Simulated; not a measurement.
Species: Ce I. Configuration: [Xe] 4f1 5d1 5f2 (not the ground configuration).

Method: Dirac Kohn-Sham, PBE, spin-unpolarised, spherical densities, point nucleus; open shells fill j = l - 1/2 first; computed with a radial shooting solver on a logarithmic mesh with Libxc functionals.

Energy parts (Ry):
total: -17729.5052
kinetic: 19022.9140
electron-nucleus: -43158.1123
Hartree: 6825.4431
exchange-correlation: -419.7501

Orbitals (lengths in bohr, moments of r in powers of bohr; r(max) is where P^2 peaks):
| orbital | occ. | eigenvalue (Ry) | <r^2> | <r^4> | r(max) | <1/r> | small-component weight |
|---|---|---|---|---|---|---|---|
| 1s1/2 | 2 | -2957.801 | 0.0008207 | 1.775e-06 | 0.01574 | 63.36 | 4.61e-02 |
| 2s1/2 | 2 | -473.8064 | 0.01300 | 0.0002922 | 0.08921 | 14.93 | 1.00e-02 |
| 2p1/2 | 2 | -447.3448 | 0.009534 | 0.0001839 | 0.06798 | 14.91 | 1.00e-02 |
| 2p3/2 | 4 | -414.5197 | 0.01080 | 0.0002293 | 0.07324 | 13.51 | 9.44e-03 |
| 3s1/2 | 2 | -102.4206 | 0.08862 | 0.01191 | 0.2548 | 5.389 | 3.07e-03 |
| 3p1/2 | 2 | -91.22088 | 0.08352 | 0.01109 | 0.2416 | 5.302 | 3.01e-03 |
| 3p3/2 | 4 | -84.77009 | 0.09106 | 0.01310 | 0.2530 | 4.952 | 2.84e-03 |
| 3d3/2 | 4 | -65.20063 | 0.07457 | 0.01004 | 0.2034 | 4.817 | 2.72e-03 |
| 3d5/2 | 6 | -63.81551 | 0.07671 | 0.01057 | 0.2066 | 4.728 | 2.67e-03 |
| 4s1/2 | 2 | -21.12599 | 0.4583 | 0.3055 | 0.5934 | 2.233 | 9.45e-04 |
| 4p1/2 | 2 | -16.96695 | 0.4896 | 0.3585 | 0.6028 | 2.129 | 8.79e-04 |
| 4p3/2 | 4 | -15.58170 | 0.5308 | 0.4214 | 0.6271 | 2.015 | 8.25e-04 |
| 4d3/2 | 4 | -8.75638 | 0.6329 | 0.6522 | 0.6480 | 1.797 | 6.81e-04 |
| 4d5/2 | 6 | -8.51367 | 0.6495 | 0.6869 | 0.6559 | 1.768 | 6.66e-04 |
| 5s1/2 | 2 | -3.47957 | 2.579 | 9.737 | 1.373 | 0.8768 | 2.10e-04 |
| 5p1/2 | 2 | -2.34364 | 3.244 | 15.93 | 1.500 | 0.7763 | 1.69e-04 |
| 5p3/2 | 4 | -2.13998 | 3.548 | 19.09 | 1.566 | 0.7366 | 1.55e-04 |
| 4f5/2 | 1 | -0.90835 | 1.535 | 6.347 | 0.7055 | 1.221 | 3.44e-04 |
| 4f7/2 | 0 | -0.88377 | 1.568 | 6.658 | 0.7102 | 1.210 | 3.39e-04 |
| 5d3/2 | 1 | -0.66954 | 7.570 | 99.18 | 2.069 | 0.5062 | 7.59e-05 |
| 5d5/2 | 0 | -0.65071 | 7.812 | 105.7 | 2.100 | 0.4978 | 7.37e-05 |
| 6s1/2 | 0 | -0.59366 | 16.47 | 404.1 | 3.408 | 0.3339 | 3.77e-05 |
| 6p1/2 | 0 | -0.36564 | 25.38 | 987.8 | 4.076 | 0.2685 | 2.47e-05 |
| 6p3/2 | 0 | -0.34156 | 27.82 | 1182 | 4.259 | 0.2555 | 2.26e-05 |
| 5f5/2 | 2 | -0.04514 | 124.8 | 24110 | 9.407 | 0.1117 | 3.50e-06 |
| 5f7/2 | 0 | -0.04506 | 125.0 | 24190 | 9.418 | 0.1116 | 3.52e-06 |

The highest occupied level is 5f5/2 at -0.614 eV. The configuration is held as typed, so some empty levels lie below it. The density falls to 0.001 e/bohr^3 at r = 4.00 bohr.

Timing: the run behind this took 0.23 s (wall time) on one thread (processor not recorded).
